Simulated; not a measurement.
A structure relaxed at PBE-D4/def2-SVP, charge 0, singlet:

```tsv
atom	x (Å)	y (Å)	z (Å)
Br1	-1.5381	1.9132	-0.2883
Br2	1.5336	-1.9128	0.2883
C3	-3.4794	-1.0026	0.0223
C4	-4.4876	-1.9702	0.1089
C5	-4.2459	-3.3464	0.2636
C6	-2.9543	-3.8950	0.3485
C7	-1.7769	-3.1400	0.2892
C8	1.7777	3.1482	-0.1988
C9	2.9557	3.9029	-0.2525
C10	4.2468	3.3466	-0.2511
C11	4.4874	1.9626	-0.1924
C12	3.4786	0.9941	-0.1274
P13	-1.7992	-1.4181	0.0991
P14	1.7989	1.4176	-0.1191
Pd15	0.0003	-0.0004	-0.0166
H16	-3.7203	0.0647	-0.0995
H17	-5.5345	-1.6285	0.0519
H18	-5.1090	-4.0268	0.3214
H19	-2.8591	-4.9869	0.4697
H20	-0.7873	-3.6171	0.3613
H21	0.7884	3.6311	-0.2068
H22	2.8614	5.0007	-0.2993
H23	5.1105	4.0272	-0.2978
H24	5.5339	1.6151	-0.1967
H25	3.7185	-0.0793	-0.0780
```

Task: Give its formula, name or SMILES.

Result: trans-PdBr2(phosphinine)2 (C₁₀H₁₀Br₂P₂Pd).

Task: Summarise the bond lengths by kind (pairs closer than 1.2 times the sum of covalent radii, bridged metal pairs left out).

Result: 8 × C–C 1.40 to 1.41 Å; 4 × C–P 1.73 Å; 2 × Br–Pd 2.47 Å; 2 × P–Pd 2.29 Å; 10 × C–H 1.10 Å. The metal has 4 neighbours: Br 2.47 Å, Br 2.47 Å, P 2.29 Å, P 2.29 Å.

In the def2 sets Pd takes a core potential; there is no spin–orbit coupling. The restricted singlet is unstable towards broken spin symmetry in Hartree–Fock (as tested in another run); at PBE-D4/def2-SVP this wasn't settled.

Time and hardware: the PBE-D4/def2-SVP relaxation behind this (25 atoms in its input) took 20 s of wall time on one NVIDIA H100 GPU, with 2 threads of AMD EPYC 7R13. Command: `dft run in.yaml --threads 2 --pin off --events-out ev --progress --plain --max-ram 22528MiB --backend cuda --devices 0, --max-vram 18GiB`. The host and GPU were shared with other jobs. The program was a development build.
